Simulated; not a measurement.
Saddle point of CH₆AlClN₂, singlet (CH₆AlClN₂ ([CH3][NH][Al]([NH2])[Cl]) → CH₃AlClN ([CH3][N][Al][Cl]) + NH₃ (still joined by a long Al–N bond); bonds formed: N2–H5; bonds broken: N3–H5; bonds weakened to dative contacts: Al1–N2), PBE0-D4/def2-TZVP structure:

```
atom    x (Å)    y (Å)    z (Å)
 Al1  -0.0543  -0.2207   1.2703
  N2   1.6348  -0.8477   0.5851
  N3  -0.3908   0.2385  -0.3237
  C4  -1.3059   0.8270  -1.2426
  H5   0.9998  -0.3909  -0.3029
 Cl6  -0.5142  -0.4077   3.3027
  H7   1.8324  -1.8355   0.4963
  H8   2.4971  -0.3569   0.7814
  H9  -2.2474   1.1574  -0.7844
 H10  -0.8728   1.7092  -1.7360
 H11  -1.5789   0.1273  -2.0460
```

Energies are electronic, without zero-point energy. Barriers and step energies count from the start structure reached by relaxing down the imaginary mode; all methods use the PBE0-D4 structures, on which another method's saddle can fall below an end. Program: an electronic-structure code. Basis: def2-TZVPP, with def2-QZVPP for the basis limit. Cores are frozen in the correlated methods. B3LYP uses VWN-RPA correlation. Extrapolation: Hartree–Fock as exp(−7.88 √X), correlation as X^−2.97.

```
      method  barrier (kJ/mol)  step energy (kJ/mol)
       SPW92                 ?                 199.7
      PBE-D4             210.9                 202.2
     BLYP-D4             224.1                 207.2
   r2SCAN-D4             231.8                 219.2
      B97M-V                 ?                 223.0
     PBE0-D4             235.4                 222.9
    B3LYP-D4             242.9                 224.0
  r2SCAN0-D4             248.0                 232.8
    BHLYP-D4             270.3                 245.5
CAM-B3LYP-D4             253.0                 235.7
     wB97X-V             255.8                 237.5
     wB97M-V             250.5                 231.0
      B2PLYP             242.0                 221.5
    PBE-QIDH             246.2                 229.7
  RPA on PBE             242.7                 220.0
          HF             311.6                 269.1
         MP2                 ?                 221.2
        CCSD             260.6                 235.7
     CCSD(T)             247.1                 225.1
```

Question: Fill in the withheld barriers. (An estimate is asked for; the value comes from the calculation.)

Answer: The calculation gives: B97M-V 246.7; SPW92 194.3; MP2 239.3 kJ/mol. Each is the energy of the saddle less that of the start structure, by the same method.

For comparison, the barrier by CCSD(T) at an estimated basis limit (MP2 extrapolated from triple and quadruple zeta, plus CCSD(T) − MP2 in triple zeta) is 249.5 kJ/mol.

The T1 diagnostic stays at or below 0.017.

Labels in which every atom is bracketed show which atoms are joined, not bond orders.

For scale, one of the runs: CCSD(T)/def2-TZVPP, 261 basis functions, launched by `dft run in.yaml --threads 8 --pin off --events-out ev --progress --plain --max-ram 19148MiB`. The run took 30 s on 8 CPU threads of an Intel Xeon 6975P-C (shared host), with 6.7 GiB of host memory at its peak.
